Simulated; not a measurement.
Md XCV, 7 electrons, occupied as [He] 2s2 2p3. Calculated with a radial shooting solver on a logarithmic mesh with Libxc functionals: scalar-relativistic Kohn-Sham, PBEsol, spin-polarised, spherical densities, point nucleus; open shells are filled with parallel spins first (spin-orbit coupling, left out, can overturn this in heavy ions).

Unscreened Slater integrals over Kohn-Sham orbitals (hartree). They are taken over the spin-up orbitals.

| integral | value |
|---|---|
| F0(2p,2p) | 19.816 |
| F2(2p,2p) | 9.2959 |
| F0(2p,2s) | 19.133 |
| G1(2p,2s) | 11.226 |
| F0(2p,1s) | 27.216 |
| G1(2p,1s) | 5.0806 |
| F0(2s,2s) | 18.806 |
| F0(2s,1s) | 27.133 |
| G0(2s,1s) | 3.0915 |
| F0(1s,1s) | 82.505 |

Derived for the open shells (J is the average intra-shell exchange parameter used in DFT+U). 2p: J = F2/5 = 1.859 hartree.

Time and hardware: the run behind this took 0.08 s of wall time on one thread (processor not recorded).
